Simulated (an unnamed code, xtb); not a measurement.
One start, two levels: C2H8Cl2Si2 (intended: SMILES C[C@@H]([SiH3])[SiH](Cl)Cl), torsions set: Si3-C2-Si4-Cl5 = 0 deg, H7-C1-C2-Si3 = 180 deg, Si4-C2-Si3-H11 = 60 deg.

```xyz
14

C     -1.3159    -0.6734    -0.6767
C      0.0836    -0.0867    -0.5029
Si    -0.0130     1.7076     0.0319
Si     1.0755    -1.0599     0.7603
Cl     1.7067     0.2151     2.2972
Cl     2.7492    -1.9476    -0.1366
H     -1.2641    -1.7372    -0.9938
H     -1.8802    -0.0975    -1.4406
H     -1.8757    -0.6122     0.2809
H      0.6198    -0.1305    -1.4741
H      1.3451     2.2629     0.1255
H     -0.7876     2.4762    -0.9539
H     -0.6670     1.7939     1.3461
H      0.2236    -2.1108     1.3367
```
Charge 0, spin multiplicity 1.

With GFN2-xTB as run in xtb the first stationary point (minimum) lies 0.275 eV below the start; the intended bonds are there; point group C1.

Task: What does PBE-D3(BJ)/def2-TZVP, restricted as run in the unnamed code give from the same start?

Result: The same connectivity: the first stationary point (minimum) lies 0.199 eV below the start; the intended bonds are there; point group C1.
Distances (Å): C1–C2 1.545, C1–H7 1.100, C1–H8 1.100, C1–H9 1.101, C2–Si3 1.899, C2–Si4 1.865, C2–H10 1.104, Si3–H11 1.492, Si3–H12 1.497, Si3–H13 1.497, Si4–Cl5 2.065, Si4–Cl6 2.069, Si4–H14 1.488; angles (°): C2–C1–H7 111.6, C2–C1–H8 111.0, C2–C1–H9 111.5, H7–C1–H8 107.9, H7–C1–H9 107.5, H8–C1–H9 107.2, C1–C2–Si3 111.3, C1–C2–Si4 110.5, C1–C2–H10 110.4, Si3–C2–Si4 111.1, Si3–C2–H10 106.7, Si4–C2–H10 106.6, C2–Si3–H11 111.6, C2–Si3–H12 108.4 (the first ones only). PBE-D3(BJ): Another start of this set ends 0.013 eV lower at this level (same bonds; that end against this one: another conformation, C–C–Si–Cl torsions 54/66° against 60/180°; C1). Bonds are judged by distance (1.2 times the sum of covalent radii, 1.32 for bridging hydrogen, 1.5 where pieces are held stiffly; atoms across a flat four-ring of two O, N, S or halogen bridges, and doubly bridged s-block atoms, are not joined).
